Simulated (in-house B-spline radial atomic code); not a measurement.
Binding energies in Hf VII (Hf6+)

NIST's tabulated ground configuration is [Kr] 4d10 4f13 5s2 5p5; each binding energy is the energy of the ion with one electron taken from that subshell, relaxed, less that of the parent. Level of theory: Dirac-Hartree-Fock, average of configuration, Fermi nucleus of rms radius 5.347 fm; calculated with a radial B-spline atomic code at the basis-set limit. Energies include first-order Breit, QED and recoil terms.

```
subshell  X-ray name  binding energy (eV)  -ε (eV)  relaxation (eV)
      1s           K              65438.9  65841.0             83.3
      2s          L1              11377.4  11464.8             48.5
      3s          M1               2705.1   2739.0             26.2
   3d3/2          M4                 1816   1846.9             28.2
   3d5/2          M5               1761.4   1790.8             27.6
      4s          N1                640.3    651.3              9.3
   4d3/2          N4                322.6    330.6              7.7
   4d5/2          N5                311.8    319.3              7.4
      5s          O1                156.2    157.4              1.0
      5p        O2,3                118.5    119.3              0.7
      4f        N6,7                110.7    116.6              6.0
```

Relaxation = -ε minus the binding energy without Breit, QED and recoil terms.

Task: What does it cost to remove both a 1s and a 4f electron?

Result: 65579 eV, which is 29.65 eV more than the two single binding energies together.

Task: What does it cost to remove two 1s electrons?

Result: 132220 eV, which is 1338 eV more than the two single binding energies together.

Task: What does it cost to remove both a 3d5/2 and a 4d3/2 electron?

Result: 2119.4 eV, which is 35.49 eV more than the two single binding energies together.

Cost: 30 timed runs behind this needed 1.3 to 1.9 s of wall time each (median 1.5 s), on one thread (processor not recorded).
